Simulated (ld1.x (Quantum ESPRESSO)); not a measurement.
Results of a calculation; reference values are marked as such.
# Pseudopotentials across the periodic table

Generated with ld1.x 7.5 (TM, RRKJ, ultrasoft, PAW), atompaw 4.2 or ONCVPSP 4.0.1. The cutoff is in Ry: for ld1.x and atompaw files where the sum of valence levels is converged to 10 mRy in a Bessel basis, for ONCV files where the hardest occupied wave has 1 mHa per electron of residual kinetic energy. The error is the largest all-electron minus pseudo excitation energy over each file’s own four to seven test configurations (ionisations up to +4, promotions, holes and added fractions of an electron), all of which were solved. The labels leave out finer settings (local radius, basis sizes, second energies), which also bear on the numbers. Spin-polarised tests are not counted. The rows are a selection from randomly drawn settings: files with unsolved tests, undetermined cutoffs or missed reference levels are left out.

A true bound ghost makes a file unfit for plane-wave use even where its test errors are small: the radial tests pick states by their node count and pass the ghost by.

```csv
element,potential,cutoff (Ry),largest error (meV),bound ghosts
Al,"PAW, LDA (PZ), scalar-relativistic, rc 2.30/2.85/2.70 (spd), local smoothed, core correction yes, reference 3s2 3p1",6,-25,none
Cl,"PAW, LDA (PZ), scalar-relativistic, rc 1.45/1.45/1.60 (spd), local d, core correction yes, reference 3s2 3p5",25,-93,none
Cr,"TM, PW91, scalar-relativistic, rc 2.20/4.00/2.15 (spd), local s, core correction yes, reference 3d5 4s0.5 4p0.5",55,-1931,none
Fe,"TM semilocal, LDA (PZ), scalar-relativistic, rc 2.15/3.40/1.80 (spd), local s, core correction no, reference 3d6.5 4s1.5 4p0",80,-567,none
W,"PAW, PBEsol, scalar-relativistic, rc 2.60/2.20/2.40 (spd), local smoothed, core correction yes, reference 5p6 5d4 6s2 6p0",18,-35,none
Bi,"TM, PBEsol, scalar-relativistic, rc 1.80/2.25 (sp), local s, core correction yes, reference 6s2 6p3",25,-887,none
At,"TM, LDA (PZ), scalar-relativistic, rc 1.40/2.15 (sp), local smoothed, core correction yes, reference 6s2 6p3",70,-125,"s, p, d"
```

Q: Fill in the row for V: TM, PBE, scalar-relativistic, rc 2.30/1.55/1.75 (spd), local d, core correction yes, reference 3p6 3d3 4s2 4p0.

A: cutoff 70 Ry, largest error -208 meV, bound ghosts: s.

Q: Fill in the row for Mg: TM, revPBE, scalar-relativistic, rc 2.35/3.90 (sp), local smoothed, core correction yes, reference 3s2 3p0.

A: cutoff 6 Ry, largest error +23 meV, bound ghosts: none.

Cost: 9 timed runs behind this needed 1.1 to 3.2 s of wall time each (median 1.9 s), on one thread (processor not recorded).
